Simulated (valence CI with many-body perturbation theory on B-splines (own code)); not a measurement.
**E1 transitions of Lr⁷¹⁺**

Level of theory: configuration interaction combined with many-body perturbation theory (CI+MBPT): four valence electrons over a frozen Dirac-Fock core [Ar] 3d10, radial functions for each j: 11 s, 11 p, 9 d, 7 f, 5 g, 2 h, 1 i, with the one-electron correlation potential Σ1 (screened to all orders), the two-electron term Σ2, the three-electron term Σ3, Breit, model QED; selected single and double excitations, second order for the rest (own B-spline code, finite nucleus).

No measured spectrum was set against this ion. As an estimate, large intervals hold to a few tenths of a per cent, small ones and those within an open d or f shell to about a per cent.

Lines 1 to 50 of 251 in falling wavelength, among levels below 1800.7 eV, chosen from the strongest by gf and those to the six lowest levels. Wavelengths and rates use the calculated energies. Electric multipoles are in the length gauge, E1 and E2 with the static RPA response of the core. Weak lines are less certain than strong ones. Lines between different terms over intervals too small for the method are left out, as are lines whose strength nearly cancels. The highest levels of a list are the least certain.

Levels are named by their leading jj configuration (3d3/2^4 stands for four electrons in 3d with j = 3/2), which in mixed levels can hold well under half, so a name can repeat and another be missing. Letters in brackets count levels of one name in rising energy.

```
λ vac (Å)                           Upper                           Lower   A (s⁻¹)  log gf  Branch %
    83.62  (4s 4p1/2 4p3/2 4d3/2) J=3 [a]          (4s^2 4p3/2 4d3/2) J=2  1.16e+10   -1.07       2.1
    78.91  (4s 4p1/2 4p3/2 4d5/2) J=4 [a]          (4s^2 4p3/2 4d5/2) J=4  8.45e+09   -1.15      12.1
    77.66          (4s 4p1/2^2 4d3/2) J=2          (4s^2 4p1/2 4d3/2) J=1  2.71e+10   -0.91      16.2
    77.39      (4s 4p1/2 4p3/2 4d3/2) J=4          (4s^2 4p3/2 4d3/2) J=3  3.05e+10   -0.61      24.6
    74.13  (4s 4p1/2 4p3/2 4d5/2) J=4 [b]          (4s^2 4p3/2 4d5/2) J=3  1.29e+10   -1.02       0.5
    71.51  (4s 4p1/2 4p3/2 4d3/2) J=2 [b]          (4s^2 4p3/2 4d3/2) J=2  3.14e+10   -0.92       0.3
    71.34      (4s 4p1/2 4p3/2 4d5/2) J=5          (4s^2 4p3/2 4d5/2) J=4  4.20e+10   -0.45      99.3
    71.27  (4s 4p1/2 4p3/2 4d5/2) J=3 [a]          (4s^2 4p3/2 4d5/2) J=2  1.47e+10   -1.11       0.7
    70.48          (4s 4p1/2^2 4p3/2) J=2          (4s^2 4p1/2 4p3/2) J=2  3.60e+10   -0.87      47.3
    70.21  (4s 4p1/2 4p3/2 4d3/2) J=1 [b]          (4s^2 4p3/2 4d3/2) J=0  3.12e+10   -1.16       0.2
    70.04          (4s 4p1/2 4p3/2^2) J=3              (4s^2 4p3/2^2) J=2  4.11e+10   -0.68       1.7
    70.02  (4s 4p1/2 4p3/2 4d5/2) J=4 [c]          (4s^2 4p3/2 4d5/2) J=3  3.07e+10   -0.69       0.4
    69.93          (4s 4p1/2^2 4f5/2) J=3          (4s^2 4p1/2 4f5/2) J=2  5.34e+10   -0.56       4.8
    69.61          (4s 4p1/2^2 4d5/2) J=3          (4s^2 4p1/2 4d5/2) J=3  3.67e+10   -0.73       2.8
    69.57  (4s 4p1/2 4p3/2 4d3/2) J=3 [b]          (4s^2 4p3/2 4d3/2) J=2  2.08e+10   -0.98       0.1
    69.40  (4s 4p1/2 4p3/2 4d3/2) J=2 [c]          (4s^2 4p3/2 4d3/2) J=1  2.43e+10   -1.06       0.1
    69.06       (4p1/2^2 4p3/2 4d3/2) J=2  (4s 4p1/2 4p3/2 4d3/2) J=3 [b]  2.94e+10   -0.98       0.7
    68.87  (4s 4p1/2 4p3/2 4d3/2) J=1 [c]          (4s^2 4p3/2 4d3/2) J=1  5.09e+10   -0.96       0.3
    68.82          (4s 4p1/2^2 4d5/2) J=3          (4s^2 4p1/2 4d5/2) J=2  5.05e+10   -0.60       3.9
    68.59  (4s 4p1/2 4p3/2 4d5/2) J=3 [b]          (4s^2 4p3/2 4d5/2) J=2  3.22e+10   -0.80       1.0
    68.52           (4p1/2^2 4p3/2^2) J=2      (4s 4p1/2 4p3/2^2) J=2 [b]  3.53e+10   -0.91       0.3
    68.36          (4s 4p1/2^2 4f7/2) J=4          (4s^2 4p1/2 4f7/2) J=4  4.16e+10   -0.58       7.1
    68.33  (4s 4p1/2 4p3/2 4d3/2) J=3 [c]          (4s^2 4p3/2 4d3/2) J=3  5.47e+10   -0.57       0.4
    68.15          (4s 4p1/2^2 4f7/2) J=4          (4s^2 4p1/2 4f7/2) J=3  7.22e+10   -0.34      12.4
    67.99          (4s 4p1/2^2 4p3/2) J=2          (4s^2 4p1/2 4p3/2) J=1  4.00e+10   -0.86      52.6
    67.85  (4s 4p1/2 4p3/2 4d5/2) J=1 [c]          (4s^2 4p3/2 4d5/2) J=1  4.84e+10   -1.00       0.8
    67.25      (4s 4p1/2 4p3/2^2) J=1 [a]              (4s^2 4p3/2^2) J=0  3.42e+10   -1.16       0.4
    67.25       (4p1/2^2 4p3/2 4d3/2) J=2  (4s 4p1/2 4p3/2 4d3/2) J=2 [b]  4.43e+10   -0.82       1.0
    67.24          (4s 4p1/2^2 4d3/2) J=1          (4s^2 4p1/2 4d3/2) J=2  8.13e+10   -0.78      49.3
    67.07  (4s 4p1/2 4p3/2 4d5/2) J=2 [c]          (4s^2 4p3/2 4d5/2) J=1  5.23e+10   -0.75       0.5
    66.81          (4s 4p1/2^2 4f5/2) J=2          (4s^2 4p1/2 4f5/2) J=3  8.29e+10   -0.56       6.2
    66.41  (4s 4p1/2 4p3/2 4d5/2) J=2 [b]          (4s^2 4p3/2 4d5/2) J=2  4.35e+10   -0.84       0.9
    66.11          (4s 4p1/2^2 4f7/2) J=3          (4s^2 4p1/2 4f7/2) J=4  8.28e+10   -0.42      12.4
    65.90          (4s 4p1/2^2 4f7/2) J=3          (4s^2 4p1/2 4f7/2) J=3  2.54e+10   -0.94       3.8
    65.89          (4s 4p1/2^2 4f5/2) J=3          (4s^2 4p1/2 4f5/2) J=3  5.00e+10   -0.64       4.5
    64.90          (4s 4p1/2^2 4d5/2) J=2          (4s^2 4p1/2 4d5/2) J=3  8.82e+10   -0.56       6.3
    64.88          (4s 4p1/2^2 4d3/2) J=2          (4s^2 4p1/2 4d3/2) J=2  5.93e+10   -0.73      35.5
    64.45  (4s 4p1/2 4p3/2 4d5/2) J=3 [d]          (4s^2 4p3/2 4d5/2) J=3  5.21e+10   -0.64       0.5
    64.22          (4s 4p1/2^2 4d5/2) J=2          (4s^2 4p1/2 4d5/2) J=2  2.42e+10   -1.13       1.7
    63.87  (4s 4p1/2 4p3/2 4d5/2) J=4 [b]          (4s^2 4p3/2 4d5/2) J=4  3.06e+10   -0.77       1.3
    63.53  (4s 4p1/2 4p3/2 4d5/2) J=2 [d]          (4s^2 4p3/2 4d5/2) J=3  6.93e+10   -0.68       0.5
    63.46           (4p1/2^2 4p3/2^2) J=0      (4s 4p1/2 4p3/2^2) J=1 [a]  1.18e+11   -1.15       1.2
    62.54          (4s 4p1/2^2 4p3/2) J=1          (4s^2 4p1/2 4p3/2) J=2  1.10e+11   -0.71       1.5
    62.29      (4s 4p1/2 4p3/2^2) J=1 [a]              (4s^2 4p3/2^2) J=2  4.27e+10   -1.13       0.5
    61.98      (4s 4p1/2 4p3/2^2) J=2 [b]              (4s^2 4p3/2^2) J=2  6.43e+10   -0.73       0.5
    61.68  (4s 4p1/2 4p3/2 4d5/2) J=3 [c]          (4s^2 4p3/2 4d5/2) J=4  6.92e+10   -0.56       0.6
    61.10      (4s 4p1/2 4p3/2^2) J=1 [b]              (4s^2 4p3/2^2) J=2  4.36e+10   -1.13       0.3
    60.79  (4s 4p1/2 4p3/2 4d5/2) J=4 [c]          (4s^2 4p3/2 4d5/2) J=4  2.99e+10   -0.83       0.4
    60.79           (4p1/2^2 4p3/2^2) J=2          (4s 4p1/2 4p3/2^2) J=3  1.28e+11   -0.45       1.3
    60.77  (4s 4p1/2 4p3/2 4d3/2) J=1 [d]          (4s^2 4p3/2 4d3/2) J=2  5.28e+10   -1.06       0.2
```

The calculation behind this took 3.2 min on one thread of Arm Neoverse V2. The host was shared with other jobs, which can slow a run.
